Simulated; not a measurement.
## Loss of CH4: C2H9AlS → CH5AlS + CH4

Species: C2H9AlS `C[S+](C)[AlH3-]`, singlet; CH5AlS `C[S][AlH2]`, singlet; CH4 (methane) `C`, singlet. This is a balance of energies; it says nothing on the path, which may need atoms to shift.

Shapes, held fixed at every level: PBE0-D4/def2-TZVP. Programs: an electronic-structure code. The zero-point and thermal change to 298 K, harmonic and unscaled (PBE0-D4/def2-TZVP), is +2.9 kJ/mol.

Question: Estimate ΔH(298 K) of this reaction.

Answer: The highest level, CCSD(T)/CBS estimate, gives ΔH(298 K) = -72.2 kJ/mol; the levels span -84.0 to -40.6. The column of differences is taken from that level and isn't an error. No measured value is set beside it here. The CBS estimate extrapolates MP2 from def2-TZVPP and def2-QZVPP and adds CCSD(T) − MP2 in the triple-zeta set, cores frozen. Core time is wall time times threads, on shared x86 and Arm servers, and rough.

```json
{"level": "SPW92/def2-TZVPP", "kind": "LDA", "ΔH(298 K) (kJ/mol)": "-40.6", "less CCSD(T)/CBS estimate": "+31.6", "core time (sum over the molecules)": "7.2 s"}
{"level": "PBE-D4/def2-TZVPP", "kind": "GGA", "ΔH(298 K) (kJ/mol)": "-63.4", "less CCSD(T)/CBS estimate": "+8.8", "core time (sum over the molecules)": "14 s"}
{"level": "B3LYP-D4/def2-TZVPP", "kind": "global hybrid", "ΔH(298 K) (kJ/mol)": "-72.7", "less CCSD(T)/CBS estimate": "-0.5", "core time (sum over the molecules)": "24 s"}
{"level": "r2SCAN0-D4/def2-TZVPP", "kind": "global hybrid", "ΔH(298 K) (kJ/mol)": "-66.4", "less CCSD(T)/CBS estimate": "+5.8", "core time (sum over the molecules)": "25 s"}
{"level": "B2PLYP/def2-TZVPP", "kind": "double hybrid", "ΔH(298 K) (kJ/mol)": "-84.0", "less CCSD(T)/CBS estimate": "-11.8", "core time (sum over the molecules)": "26 s"}
{"level": "MP2/def2-TZVPP", "kind": "perturbation theory", "ΔH(298 K) (kJ/mol)": "-75.1", "less CCSD(T)/CBS estimate": "-2.9", "core time (sum over the molecules)": "–"}
{"level": "CCSD(T)/def2-TZVPP", "kind": "coupled cluster or CI", "ΔH(298 K) (kJ/mol)": "-73.8", "less CCSD(T)/CBS estimate": "-1.6", "core time (sum over the molecules)": "7.4 min"}
{"level": "CCSD(T)/CBS estimate", "kind": "coupled cluster or CI", "ΔH(298 K) (kJ/mol)": "-72.2", "less CCSD(T)/CBS estimate": "0.0", "core time (sum over the molecules)": "9.2 min"}
```

Cost: 21 of the runs behind this (inputs of 5 to 13 atoms) took 0.2 s to 2.1 min of wall time each (median 2.2 s), on 2 to 4 threads of AMD EPYC 7R13 or Arm Neoverse V2 (where recorded), plus one NVIDIA H100 GPU for one of the runs. Among them: PBE-D4/def2-TZVPP single point (3 runs), 0.3 to 2.2 s each on 2 to 4 threads; B3LYP-D4/def2-TZVPP single point (3 runs), 0.4 to 4.1 s each on 2 to 4 threads; CCSD(T)/def2-TZVPP single point (3 runs), 0.55 s to 1.7 min each on 2 to 4 threads, plus one NVIDIA H100 GPU for one of the runs; PBE0-D4/def2-TZVP vibrational analysis (3 runs), 1.7 s to 2.1 min each on 2 to 4 threads. This isn't a like-for-like benchmark. Some hosts and some GPUs were shared with other jobs. The program was a development build.
